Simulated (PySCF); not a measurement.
Input for PySCF:
```python
from pyscf import gto, scf, dft

mol = gto.Mole()
mol.atom = '''
    I     2.303647   -0.964100    0.051481
    Ge    0.000000    0.000000    0.000000
    I    -1.987171   -1.513248   -0.012529
    I    -0.316475    2.477348   -0.038951
'''
mol.basis = 'def2-svp'
mol.ecp = {'I': 'def2-svp'}
mol.charge = 1
mol.spin = 0
mol.verbose = 4
mol.build()

mf = dft.RKS(mol)
mf.xc = 'pbe'
mf = mf.density_fit(auxbasis='def2-universal-jkfit')
mf.kernel()
```

Q: Predict the total energy from PySCF with DF-PBE/def2-SVP.

A: -2969.3223 Eh

Q: What is the computed number of basis functions (DF-PBE/def2-SVP)?

A: 110

Q: Estimate the Mulliken (on the basis functions themselves) charges in atom order that DF-PBE/def2-SVP returns for this input.

A: I1 0.25, Ge2 0.26, I3 0.25, I4 0.25

Q: Give the nuclear repulsion energy at the level DF-PBE/def2-SVP.

A: 737.8045 Eh
